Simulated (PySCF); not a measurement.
Löwdin shares of the frontier orbitals

[Ag(CO)3]+, C₃AgO₃ (charge +1 and singlet state).
Cartesian coordinates in Å at the PBE0-D3(BJ)/def2-SVP level; atoms count from 1:
```xyz
7
C3AgO3 angstrom
Ag    -0.0195   -0.0015   -0.0019
C      2.1675    0.0234   -0.0071
O      3.2866    0.0394   -0.0119
C     -1.1096    1.8913   -0.0052
O     -1.6598    2.8660   -0.0047
C     -1.0693   -1.9155    0.0103
O     -1.5959   -2.9032    0.0204
```

Level of theory: TDDFT CAM-B3LYP/def2-SVPD, vertical, gas phase, core orbitals frozen in the response, def2 core potentials past Kr (PySCF 2.14.0, density-fitted response routines). Spin–orbit coupling is left out.

Kohn–Sham orbitals with the atoms that hold most of them (Löwdin shares over 4%, at most four atoms; ? is withheld):

| orbital | ε (eV) | atoms |
| --- | --- | --- |
| LUMO+2 | -5.10 | C6 25%, C4 23%, O7 18%, O5 16% |
| LUMO+1 | -5.11 | C2 31%, O3 22%, Ag1 15%, C4 10% |
| LUMO | ? | ? |
| HOMO | -16.07 | Ag1 67%, C2 13%, C4 6%, C6 6% |
| HOMO-1 | -16.13 | ? |
| HOMO-2 | -16.84 | Ag1 87% |
| HOMO-3 | -17.46 | Ag1 95% |

Problem. Which atoms hold the LUMO, and with what shares?

Solution. Ag1 (bonded to 3 C) 30%; C6 (bonded to Ag and O) 15%; C4 (bonded to Ag and O) 15%; C2 (bonded to Ag and O) 15%. By element: carbon 45%, silver 30%.

Problem. Give the leading atoms of the HOMO-1.

Solution. Ag1 (bonded to 3 C) 68%; C6 (bonded to Ag and O) 11%; C4 (bonded to Ag and O) 10%. By element: silver 68%, carbon 21% or more.

Problem. What is the LUMO energy, and the HOMO–LUMO gap?

Solution. ε(LUMO) = -6.20 eV; the gap is 9.88 eV (0.3630 hartree).

Problem. How does S1 compare with the orbital gap of 9.88 eV?

Solution. S1 is at 6.09 eV (f = 0.0000), 3.79 eV below the gap, made of HOMO→LUMO (98%). 

Problem. One configuration dominates each of S1, S2 and S3. Which, and how do the shares of the two leading atoms of either orbital change from the occupied to the empty one?

Solution. 
- S1 (6.09 eV, f 0.0000), HOMO→LUMO (98%): Ag1 67% → 30%, C2 13% → 15%, C6 6% → 15%; the Löwdin share of silver is 67% in HOMO and 30% in LUMO
- S2 (6.14 eV, f 0.0000), HOMO-1→LUMO (98%): Ag1 68% → 30%, C6 11% → 15%; the Löwdin share of silver is 68% in HOMO-1 and 30% in LUMO
- S3 (6.97 eV, f 0.075), HOMO-2→LUMO (98%): Ag1 87% → 30%, C6 at most 4% → 15%; the Löwdin share of silver is 87% in HOMO-2 and 30% in LUMO

Löwdin shares depend on the basis, the more so with diffuse functions.

Cost: the TDDFT CAM-B3LYP/def2-SVPD run behind this (7 atoms in its input) took 94 s of wall time on one thread (processor not recorded).
